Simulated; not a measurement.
Species: CH$_{3}$Be, charge 0, doublet. CH3Be (SMILES [Be][CH3], doublet).
B3LYP-D3(BJ)/def2-TZVP minimum from the program:
```
C
H 1 1.0954
H 1 1.0954 2 107.40
H 1 1.0954 2 107.40 3 115.26
Be 1 1.6857 2 111.47 3 -122.37
```
Charge 0, spin multiplicity 2.

Total energies in hartree. Open shells are spin-unrestricted; no spin-orbit coupling. Cores are frozen in correlated methods. No relativity. For partners of very few electrons the exact lower level stands in for a higher one. The restricted determinant of Be ([Be], singlet) is unstable towards broken spin symmetry in at least one set run. The spin of CH3Be ([Be][CH3], doublet) was assumed, and the state is the lowest solution found for it.

| species | HF/def2-TZVPP | CCSD(T)/def2-TZVPP | HF/def2-QZVPP | CCSD(T)/def2-QZVPP | CCSDT(Q)/def2-TZVPP |
|---|---|---|---|---|---|
| 1: CH3Be (SMILES [Be][CH3], doublet) | -54.21903 | -54.45297 | -54.22339 | -54.47014 | -54.45384 |
| 2: Be (singlet) | -14.57258 | -14.61767 | -14.57300 | -14.61856 | -14.61767 |
| 3: C (triplet) | -37.69248 | -37.78103 | -37.69363 | -37.78651 | -37.78154 |
| 4: H (doublet) | -0.49981 | -0.49981 | -0.49998 | -0.49998 | -0.49981 |

Question: Work out the atomisation energy (electronic, to ground-state atoms) in kJ/mol: take Hartree-Fock from def2-QZVPP, extrapolate the CCSD(T) correlation energy as X^-3 (X = 3, 4), and add CCSDT(Q) - CCSD(T) in def2-TZVPP. 1 hartree = 2625.5 kJ/mol.

Answer: 
Species 1: correlation (64·(-0.24675) - 27·(-0.23394))/37 = -0.25610; step -0.00087; E1 = -54.22339 + (-0.25610) + (-0.00087) = -54.48036
Species 2: correlation (64·(-0.04556) - 27·(-0.04509))/37 = -0.04590; step +0.00000; E2 = -14.57300 + (-0.04590) + (+0.00000) = -14.61890
Species 3: correlation (64·(-0.09288) - 27·(-0.08855))/37 = -0.09604; step -0.00051; E3 = -37.69363 + (-0.09604) + (-0.00051) = -37.79018
Species 4: correlation (64·(0.00000) - 27·(0.00000))/37 = 0.00000; step +0.00000; E4 = -0.49998 + (0.00000) + (+0.00000) = -0.49998
-1·E1 +1·E2 +1·E3 +3·E4 = 0.57134 hartree = 1500.1 kJ/mol.
